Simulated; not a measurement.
Results of a calculation; reference values are marked as such.
The dubnium ion Db4+, configuration [Xe] 4f14 5d10 5f14 6s1.75 6p6 6d1 7d0.25 (fractional occupations, a model configuration).

Level of theory: scalar-relativistic Kohn-Sham, r2SCAN, spin-polarised, spherical densities, finite nucleus; open shells are filled with parallel spins first (spin-orbit coupling, left out, can overturn this in heavy ions); meta-GGA in the generalised Kohn-Sham scheme; Fermi nuclear charge, rms radius 5.96 fm (estimated from 0.836 A^(1/3) + 0.57 fm) (a radial shooting solver on a logarithmic mesh with Libxc functionals).

Energy parts (Ry):
| part | energy |
|---|---|
| total | -78898.3766 |
| kinetic | 99314.1858 |
| electron-nucleus | -205392.9339 |
| Hartree | 28384.2394 |
| exchange-correlation | -1203.8679 |

Orbitals (lengths in bohr, moments of r in powers of bohr):
orbital	occ.	eigenvalue (Ry)	<r^2>	<r^4>
1s up	1	-11894.90	0.0001756	9.320e-08
1s down	1	-11894.90	0.0001756	9.320e-08
2s up	1	-2353.179	0.002574	0.00001185
2s down	1	-2353.175	0.002574	0.00001185
2p up	3	-1844.725	0.002515	0.00001276
2p down	3	-1844.721	0.002515	0.00001276
3s up	1	-622.1606	0.01659	0.0004174
3s down	1	-622.1595	0.01659	0.0004173
3p up	3	-484.6715	0.01900	0.0005657
3p down	3	-484.6703	0.01900	0.0005657
3d up	5	-389.1117	0.01608	0.0004489
3d down	5	-389.1089	0.01608	0.0004489
4s up	1	-173.5762	0.07460	0.007923
4s down	1	-173.5715	0.07460	0.007923
4p up	3	-128.8441	0.09102	0.01199
4p down	3	-128.8398	0.09101	0.01199
4d up	5	-92.24748	0.09830	0.01467
4d down	5	-92.24224	0.09829	0.01467
4f up	7	-56.51646	0.09110	0.01417
4f down	7	-56.51157	0.09109	0.01417
5s up	1	-44.06511	0.2990	0.1243
5s down	1	-44.05423	0.2991	0.1244
5p up	3	-29.60278	0.3910	0.2164
5p down	3	-29.59401	0.3910	0.2163
5d up	5	-16.72232	0.5169	0.3981
5d down	5	-16.71186	0.5164	0.3969
6s up	1	-9.40564	1.371	2.668
6s down	0.75	-9.35535	1.364	2.637
6p up	3	-5.85197	2.116	6.484
6p down	3	-5.77637	2.098	6.367
5f up	7	-4.89410	0.9361	1.612
5f down	7	-4.86833	0.9258	1.565
6d up	1	-2.93543	4.135	26.29
7s up	0	-2.83161	6.933	67.27
6d down	0	-2.82796	4.076	25.55
7s down	0	-2.70969	6.886	66.44
7p up	0	-2.04293	11.26	175.3
7d up	0.25	-1.35327	20.71	586.1
6f up	0	-1.27191	15.71	365.5

The highest occupied level is 7d up at -18.412 eV. The configuration is held as typed, so some empty levels lie below it. Summed over all electrons, <r^2> = 48.78 bohr^2, which gives a Langevin (diamagnetic) susceptibility term of -38.6 x 10^-6 cm^3/mol. The density falls to 0.001 e/bohr^3 at r = 3.39 bohr. The electron density at the nucleus is 2.136e+07 e/bohr^3 (large components only).

Run on one thread of a shared host, so times are rough (Arm Neoverse N1): 0.44 s of CPU time, 0.44 s wall, 11 iterations on 2266 mesh points.
